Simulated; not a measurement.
Kinetic energies: the exact non-interacting value of the Kohn-Sham orbitals and orbital-free approximations, as 100 (|E| - |E exact|)/|E exact|, negative where the magnitude is too small. Species: Ag [Kr] 4d10 5s1; Cd [Kr] 4d10 5s2; Cl10+ [He] 2s2 2p3; Si4+ [Ne]; No [Rn] 5f14 7s2. All-electron calculation, non-relativistic Kohn-Sham, exchange-only B88, spin-polarised, spherical densities, point nucleus. Program: a radial shooting solver on a logarithmic mesh with Libxc functionals. Every spin shell is full or empty, so the densities are truly spherical. Functionals are evaluated on that one density, not self-consistently.

| functional | Ag | Cd | Cl10+ | Si4+ | No |
|---|---|---|---|---|---|
| exact (hartree) | 5197.77 | 5465.19 | 400.616 | 285.158 | 32789.9 |
| Thomas-Fermi | -5.39 | -5.35 | -8.23 | -7.51 | -4.26 |
| von Weizsacker | -57.60 | -57.89 | -28.92 | -35.79 | -67.39 |
| TF + vW/9 | -0.68 | -0.67 | -0.33 | -0.37 | -0.63 |
| TF + vW/5 | +3.09 | +3.07 | +5.99 | +5.33 | +2.26 |
| LC94 | +0.07 | +0.08 | +0.06 | +0.25 | +0.04 |
| APBEK | +0.13 | +0.13 | +0.12 | +0.37 | +0.06 |
| revAPBEK | +0.31 | +0.31 | +0.64 | +0.77 | +0.18 |
| Perdew 92 | -0.67 | -0.66 | -0.32 | -0.36 | -0.63 |
| Thakkar | -0.55 | -0.55 | -0.03 | +0.09 | -0.84 |
| Pearson | -0.93 | -0.92 | -2.59 | -1.67 | -0.76 |
| LKT | +19.64 | +19.49 | +38.42 | +33.10 | +14.53 |
| PG1 | +15.45 | +15.32 | +32.22 | +27.07 | +11.30 |
| DePristo-Kress | -0.08 | -0.08 | -0.45 | +0.21 | -0.20 |

Run times: 5 timed runs behind this took 0.09 to 0.36 s of wall time each (median 0.24 s), on one thread (processor not recorded).
